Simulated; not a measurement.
Program: an electronic-structure code. Geometries: PBE0-D4/def2-TZVP. ΔE: electronic, gas phase. CCSD(T)/CBS adds triple-zeta CCSD(T) − MP2 to the extrapolated MP2 energy (def2 sets, frozen cores). DFT in def2-TZVPP. B3LYP here is the variant with VWN-RPA as its local correlation; programs differ in this. def2 core potentials past Kr. For I outer-core shells are correlated without core-valence functions, which leaves a few kJ/mol of doubt a bond. Each species was taken in one conformer, which may not be the lowest.

Reaction (redistribution): `[OH][AlH][CH]=S` + `C[SiH]([SiH3])I` → `[OH][AlH][I]` + `C[SiH]([SiH3])C=S`

`[OH][AlH][CH]=S`:

Z-matrix (Å, degrees):
```
Al
C 1 1.975
O 1 1.690 2 115.8
H 1 1.575 2 125.0 3 -180.0
S 2 1.620 1 117.0 3 0.1
H 2 1.094 1 125.9 3 -179.9
H 3 0.960 1 118.1 2 -0.0
```

`C[SiH]([SiH3])I`:

Cartesian coordinates in Å:
```
C 1.596 0.618 0.415
Si -0.007 0.568 -0.542
Si -1.353 -1.269 -0.014
I -1.333 2.566 0.007
H 1.406 0.610 1.489
H 2.161 1.519 0.169
H 2.206 -0.255 0.163
H 0.256 0.636 -2.004
H -1.662 -1.244 1.440
H -0.651 -2.543 -0.333
H -2.619 -1.205 -0.790
```

`[OH][AlH][I]`:

```xyz
5

O    -1.117    0.195   -0.709
Al    0.425   -0.205   -0.160
I     1.044    0.279    2.185
H    -1.786    0.607   -0.164
H     1.434   -0.876   -1.152
```

`C[SiH]([SiH3])C=S`:

```xyz
13

C    -0.394   -1.552    0.918
Si   -0.351    0.252    0.448
Si   -0.399    0.581   -1.876
C     1.233    1.077    1.040
S     2.551    0.268    1.501
H    -1.308   -2.023    0.551
H     0.466   -2.076    0.496
H    -0.356   -1.663    2.004
H    -1.492    1.007    1.044
H     0.733   -0.147   -2.510
H    -1.675    0.074   -2.450
H    -0.276    2.029   -2.197
H     1.269    2.171    1.033
```

```json
{"level": "PBE-D4", "ΔE (kJ/mol)": "-62.0", "difference from CCSD(T)/CBS": "-3.7"}
{"level": "r2SCAN-D4", "ΔE (kJ/mol)": "-66.3", "difference from CCSD(T)/CBS": "-8.0"}
{"level": "PBE0-D4", "ΔE (kJ/mol)": "-62.7", "difference from CCSD(T)/CBS": "-4.4"}
{"level": "B3LYP-D4", "ΔE (kJ/mol)": "-61.5", "difference from CCSD(T)/CBS": "-3.2"}
{"level": "ωB97X-V", "ΔE (kJ/mol)": "-59.9", "difference from CCSD(T)/CBS": "-1.6"}
{"level": "B2PLYP", "ΔE (kJ/mol)": "-61.7", "difference from CCSD(T)/CBS": "-3.4"}
{"level": "r2SCAN", "ΔE (kJ/mol)": "-65.8", "difference from CCSD(T)/CBS": "-7.5"}
{"level": "PBE0", "ΔE (kJ/mol)": "-62.3", "difference from CCSD(T)/CBS": "-4.0"}
{"level": "B3LYP", "ΔE (kJ/mol)": "-61.5", "difference from CCSD(T)/CBS": "-3.2"}
{"level": "MP2/def2-TZVPP", "ΔE (kJ/mol)": "-62.4", "difference from CCSD(T)/CBS": "-4.1"}
{"level": "CCSD(T)/def2-TZVPP", "ΔE (kJ/mol)": "-61.4", "difference from CCSD(T)/CBS": "-3.1"}
{"level": "HF/def2-QZVPP", "ΔE (kJ/mol)": "-63.7", "difference from CCSD(T)/CBS": "-5.4"}
{"level": "MP2/def2-QZVPP", "ΔE (kJ/mol)": "-60.4", "difference from CCSD(T)/CBS": "-2.1"}
{"level": "HF/CBS(def2)", "ΔE (kJ/mol)": "-63.6", "difference from CCSD(T)/CBS": "-5.3"}
{"level": "MP2/CBS(def2)", "ΔE (kJ/mol)": "-59.3", "difference from CCSD(T)/CBS": "-1.0"}
{"level": "CCSD/CBS(def2)", "ΔE (kJ/mol)": "-58.5", "difference from CCSD(T)/CBS": "-0.2"}
{"level": "CCSD(T)/CBS", "ΔE (kJ/mol)": "-58.3", "difference from CCSD(T)/CBS": "0"}
```

Largest T1 diagnostic among the species: 0.016.

CCSD(T)/CBS has its own doubt, a few kJ/mol and more with outer-core shells, so smaller differences from it don't rank the levels.

Wall-clock times of runs on species here (5 to 13 atoms): PBE-D4/def2-TZVPP single point (4 runs), 1.5 to 3.1 s each; B3LYP-D4/def2-TZVPP single point (4 runs), 2.2 to 6 s each; r2SCAN-D4/def2-TZVPP single point (4 runs), 2.7 to 5.5 s each; MP2/def2-QZVPP single point (4 runs), 6 to 30 s each; PBE0-D4/def2-TZVP relaxation (4 runs), 11 to 46 s each; CCSD(T)/def2-TZVPP single point (4 runs), 17 s to 3.5 min each. They ran on 2 to 4 threads of various Arm Neoverse and Intel Xeon processors. The hosts were shared with other jobs. The program was a development build.
